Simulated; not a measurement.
A made-up structure of C₂FMg, doublet:

```xyz
4
angstrom
F 1.6264 -0.3224 1.2416
C 0.6245 -0.1230 0.4773
C -0.3295 0.0669 -0.2505
Mg 1.4096 1.7440 1.2282
```

It is relaxed with PBE-D4/def2-SVP and then PBE0-D4/def2-TZVP. Atoms count as bonded within 1.22 times the sum of their covalent radii (H–H: 0.88 Å). The end point is not checked to be a true minimum.

Task: Does its bonding change? (A judgement: the text doesn't fix the answer.)

Result: By the calculation: Yes. Formed: C3–Mg4; broken: F1–Mg4, C2–Mg4.

Where it ends: The first stage lowers the energy by 2.30 eV in 13 steps. It ends as C₂FMg ([F][C][C][Mg]):
F1  (1.288, -1.669, 0.877)
C2  (1.007, -0.431, 0.752)
C3  (0.740, 0.748, 0.633)
Mg4  (0.295, 2.717, 0.435)
(Å)

Labels in which every atom is bracketed show which atoms are joined, not bond orders.

For scale, one of the runs: PBE0-D4/def2-TZVP relaxation, 125 basis functions, launched by `dft run in.yaml --threads 2 --pin off --events-out ev --progress --plain --max-ram 4352MiB`. The run took about 25 s on 2 CPU threads of an Arm Neoverse N1 (shared host).
